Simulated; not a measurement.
Bh2+, 105 electrons, occupied as [Rn] 5f14 6d4 7s0.75 6f0.25 (fractional occupations, a model configuration).

Calculated with a radial shooting solver on a logarithmic mesh with Libxc functionals: Dirac Kohn-Sham, BLYP, spin-unpolarised, spherical densities, finite nucleus; open shells are shared between the two j in proportion to 2j + 1; Fermi nuclear charge, rms radius 5.97 fm (estimated from 0.836 A^(1/3) + 0.57 fm).

Energy parts (eV):
| part | energy |
|---|---|
| total | -1137248.86 |
| kinetic | 1547388.34 |
| electron-nucleus | -3077151.93 |
| Hartree | 409976.49 |
| exchange-correlation | -17461.76 |

Orbitals (lengths in bohr, moments of r in powers of bohr):
1s1/2: occ. 2; eigenvalue (eV) -169278.9; <r^4> 8.337e-08; small-component weight 1.83e-01
2s1/2: occ. 2; eigenvalue (eV) -33655.71; <r^4> 0.00001033; small-component weight 4.47e-02
2p1/2: occ. 2; eigenvalue (eV) -32716.92; <r^4> 5.526e-06; small-component weight 4.52e-02
2p3/2: occ. 4; eigenvalue (eV) -24324.68; <r^4> 0.00001445; small-component weight 3.52e-02
3s1/2: occ. 2; eigenvalue (eV) -8906.881; <r^4> 0.0003693; small-component weight 1.56e-02
3p1/2: occ. 2; eigenvalue (eV) -8455.150; <r^4> 0.0003014; small-component weight 1.57e-02
3p3/2: occ. 4; eigenvalue (eV) -6447.607; <r^4> 0.0006032; small-component weight 1.27e-02
3d3/2: occ. 4; eigenvalue (eV) -5738.617; <r^4> 0.0003668; small-component weight 1.26e-02
3d5/2: occ. 6; eigenvalue (eV) -5376.228; <r^4> 0.0004400; small-component weight 1.20e-02
4s1/2: occ. 2; eigenvalue (eV) -2484.235; <r^4> 0.007022; small-component weight 6.01e-03
4p1/2: occ. 2; eigenvalue (eV) -2267.106; <r^4> 0.006841; small-component weight 5.92e-03
4p3/2: occ. 4; eigenvalue (eV) -1705.956; <r^4> 0.01250; small-component weight 4.79e-03
4d3/2: occ. 4; eigenvalue (eV) -1366.132; <r^4> 0.01208; small-component weight 4.56e-03
4d5/2: occ. 6; eigenvalue (eV) -1271.254; <r^4> 0.01404; small-component weight 4.32e-03
4f5/2: occ. 6; eigenvalue (eV) -823.9852; <r^4> 0.01204; small-component weight 3.97e-03
4f7/2: occ. 8; eigenvalue (eV) -796.6358; <r^4> 0.01291; small-component weight 3.86e-03
5s1/2: occ. 2; eigenvalue (eV) -623.3065; <r^4> 0.1066; small-component weight 2.20e-03
5p1/2: occ. 2; eigenvalue (eV) -529.1309; <r^4> 0.1189; small-component weight 2.09e-03
5p3/2: occ. 4; eigenvalue (eV) -374.7319; <r^4> 0.2191; small-component weight 1.64e-03
5d3/2: occ. 4; eigenvalue (eV) -237.2849; <r^4> 0.3088; small-component weight 1.40e-03
5d5/2: occ. 6; eigenvalue (eV) -214.9242; <r^4> 0.3651; small-component weight 1.31e-03
6s1/2: occ. 2; eigenvalue (eV) -116.3379; <r^4> 2.186; small-component weight 5.89e-04
6p1/2: occ. 2; eigenvalue (eV) -85.2001; <r^4> 3.143; small-component weight 4.98e-04
5f5/2: occ. 6; eigenvalue (eV) -57.5160; <r^4> 1.135; small-component weight 8.57e-04
6p3/2: occ. 4; eigenvalue (eV) -57.3122; <r^4> 6.982; small-component weight 3.36e-04
5f7/2: occ. 8; eigenvalue (eV) -53.4235; <r^4> 1.278; small-component weight 8.19e-04
6d3/2: occ. 1.6; eigenvalue (eV) -23.6706; <r^4> 28.29; small-component weight 1.74e-04
7s1/2: occ. 0.75; eigenvalue (eV) -23.5579; <r^4> 79.06; small-component weight 9.90e-05
6d5/2: occ. 2.4; eigenvalue (eV) -21.6576; <r^4> 36.14; small-component weight 1.53e-04
7p1/2: occ. 0; eigenvalue (eV) -16.9830; <r^4> 154.5; small-component weight 7.07e-05
7p3/2: occ. 0; eigenvalue (eV) -13.6125; <r^4> 311.0; small-component weight 5.11e-05
7d3/2: occ. 0; eigenvalue (eV) -7.4879; <r^4> 1514; small-component weight 2.67e-05
7d5/2: occ. 0; eigenvalue (eV) -7.2210; <r^4> 1749; small-component weight 2.54e-05
6f5/2: occ. 0.107143; eigenvalue (eV) -5.4220; <r^4> 2221; small-component weight 1.34e-05
6f7/2: occ. 0.142857; eigenvalue (eV) -5.3991; <r^4> 2278; small-component weight 1.33e-05

The highest occupied level is 6f7/2 at -5.399 eV. The configuration is held as typed, so some empty levels lie below it. The density falls to 0.001 e/bohr^3 at r = 4.09 bohr. Summed over all electrons, <r^2> = 68.94 bohr^2, which gives a Langevin (diamagnetic) susceptibility term of -54.6 x 10^-6 cm^3/mol. The electron density at the nucleus is 2.245e+07 e/bohr^3.

Time and hardware: the run behind this needed 0.24 s on one thread of Arm Neoverse V2. The host was shared with other jobs.
